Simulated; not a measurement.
Species: C₃H₁₁NOSi, charge 0, multiplicity 1. 
Coordinates optimised at B3LYP-D3(BJ)/def2-TZVP:
```xyz
17

C     -3.1996    -0.6592    -1.2456
C     -2.1758    -0.3717    -0.1515
C     -0.7736    -0.2040    -0.7069
O      0.1338     0.0609     0.3547
Si     1.7508     0.3001     0.1308
N      2.5761     0.5959     1.5947
H     -4.1998    -0.7763    -0.8266
H     -3.2396     0.1528    -1.9757
H     -2.9572    -1.5779    -1.7852
H     -2.4437     0.5381     0.3917
H     -2.1629    -1.1828     0.5811
H     -0.4721    -1.1148    -1.2407
H     -0.7553     0.6204    -1.4317
H      1.9389     1.4777    -0.7505
H      2.3298    -0.9173    -0.4869
H      2.7537    -0.1507     2.2477
H      2.4875     1.4810     2.0681
```

Dipole moments at this geometry, in debye (magnitudes).

| level | program | dipole (D) |
|---|---|---|
| BLYP/def2-TZVPD | unnamed code | 0.71 |
| r2SCAN/def2-TZVPD | unnamed code | 0.74 |
| B97M-V/def2-TZVPD | unnamed code | 0.83 |
| PBE0/def2-TZVPD | unnamed code | [?] |
| BHLYP/def2-TZVPD | unnamed code | 0.64 |
| r2SCANh/def2-TZVPD | unnamed code | 0.72 |
| r2SCAN0/def2-TZVPD | unnamed code | 0.69 |
| CAM-B3LYP/def2-TZVPD | unnamed code | 0.66 |
| wB97X-V/def2-TZVPD | unnamed code | 0.67 |
| CCSD(T)/aug-cc-pV(D+d)Z | unnamed code | [?] |

Task: Some entries are withheld; supply them.

Result: 
- PBE0/def2-TZVPD, dipole (D): 0.68
- CCSD(T)/aug-cc-pV(D+d)Z, dipole (D): 0.66
